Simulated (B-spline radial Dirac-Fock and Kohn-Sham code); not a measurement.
# Compton profile of Bh

System: neutral bohrium in the configuration [Rn] 5f14 6d5 7s2 (predicted ground configuration).

Input of the calculation (task.json; shells as n, l, electrons):

```json
{"items": [{
  "Z": 107,
  "q": 0,
  "cfg": [[1, 0, 2], [2, 0, 2], [2, 1, 6], [3, 0, 2], [3, 1, 6], [3, 2, 10], [4, 0, 2], [4, 1, 6], [4, 2, 10], [4, 3, 14], [5, 0, 2], [5, 1, 6], [5, 2, 10], [5, 3, 14], [6, 0, 2], [6, 1, 6], [6, 2, 5], [7, 0, 2]],
  "A": 270,
  "rrms": 5.9733,
  "do": ["scatter"],
  "s": [0.0, 0.05, 0.1, 0.15, 0.2, 0.25, 0.3, 0.35, 0.4, 0.45, 0.5, 0.6, 0.7, 0.8, 0.9, 1.0, 1.1, 1.2, 1.4, 1.6, 1.8, 2.0, 2.5, 3.0, 3.5, 4.0, 5.0, 6.0],
  "pz": [0, 0.1, 0.2, 0.3, 0.4, 0.5, 0.6, 0.8, 1.0, 1.2, 1.4, 1.6, 1.8, 2.0, 2.5, 3.0, 4.0, 5.0, 7.0, 10.0, 15.0, 20.0, 30.0, 40.0, 60.0, 100.0],
  "hv_scatter": [1000, 2000, 5000, 8047.8, 10000, 17479.3, 20000, 30000, 50000, 100000, 200000, 500000, 1000000]
}]}
```

Run with: `python xray_run.py task.json out`

The computed values come from a radial B-spline solver: the impulse approximation on relativistic Hartree-Fock (Dirac-Fock) wave functions, averaged over the configuration. pz is in atomic units of momentum; subshell profiles are per electron, for a selection of subshells; open shells are spread over both j values by their weights.

| pz | J total | J 4p3/2 | J 4f5/2 | J 5d5/2 | J 7s1/2 |
| --- | --- | --- | --- | --- | --- |
| 0 | 12.98 | 0.0636 | 0.0360 | 0.109 | 1.30 |
| 0.1 | 12.78 | 0.0636 | 0.0360 | 0.109 | 1.21 |
| 0.2 | 12.28 | 0.0636 | 0.0360 | 0.109 | 0.970 |
| 0.3 | 11.65 | 0.0636 | 0.0360 | 0.109 | 0.678 |
| 0.4 | 11.05 | 0.0636 | 0.0360 | 0.109 | 0.421 |
| 0.5 | 10.56 | 0.0636 | 0.0360 | 0.109 | 0.239 |
| 0.6 | 10.15 | 0.0636 | 0.0360 | 0.109 | 0.132 |
| 0.8 | 9.473 | 0.0636 | 0.0360 | 0.109 | 0.0583 |
| 1 | 8.795 | 0.0636 | 0.0360 | 0.108 | 0.0523 |
| 1.2 | 8.098 | 0.0635 | 0.0360 | 0.108 | 0.0497 |
| 1.4 | 7.440 | 0.0634 | 0.0360 | 0.108 | 0.0404 |
| 1.6 | 6.868 | 0.0633 | 0.0360 | 0.107 | 0.0287 |
| 1.8 | 6.396 | 0.0631 | 0.0360 | 0.106 | 0.0186 |
| 2 | 6.018 | 0.0628 | 0.0360 | 0.104 | 0.0115 |
| 2.5 | 5.343 | 0.0618 | 0.0360 | 0.0967 | 0.00456 |
| 3 | 4.818 | 0.0601 | 0.0360 | 0.0852 | 0.00400 |
| 4 | 3.781 | 0.0546 | 0.0359 | 0.0556 | 0.00279 |
| 5 | 2.885 | 0.0465 | 0.0356 | 0.0292 | 0.00106 |
| 7 | 1.915 | 0.0273 | 0.0338 | 0.00719 | 0.000491 |
| 10 | 1.291 | 0.00886 | 0.0267 | 0.00531 | 0.000195 |
| 15 | 0.6851 | 0.00506 | 0.0125 | 0.00153 | 6.46e-05 |
| 20 | 0.3995 | 0.00343 | 0.00463 | 0.000461 | 2.96e-05 |
| 30 | 0.1663 | 0.000518 | 0.000563 | 0.000342 | 6.20e-06 |
| 40 | 0.08268 | 0.000357 | 7.89e-05 | 0.000132 | 4.36e-06 |
| 60 | 0.02810 | 0.000186 | 2.91e-06 | 1.40e-05 | < 1e-6 |
| 100 | 0.007234 | 2.02e-05 | < 1e-6 | < 1e-6 | < 1e-6 |

J(0) = 12.98. The 7s1/2 subshell gives the largest part, 20 %.

Mean momentum ⟨p⟩ by subshell (a.u.): 1s1/2 155, 2s1/2 54.8, 2p1/2 70.1, 2p3/2 49.5, 3s1/2 26.1, 3p1/2 30.9, 3p3/2 24.8, 3d3/2 29.8, 3d5/2 28.3, 4s1/2 14.0, 4p1/2 15.8, 4p3/2 13.4, 4d3/2 15.2, 4d5/2 14.5, 4f5/2 16.2, 4f7/2 15.9, 5s1/2 7.44, 5p1/2 8.06, 5p3/2 6.87, 5d3/2 7.17, 5d5/2 6.86, 5f5/2 6.27, 5f7/2 6.11, 6s1/2 3.31, 6p1/2 3.39, 6p3/2 2.64, 6d3/2 2.01, 6d5/2 1.83, 7s1/2 0.895.
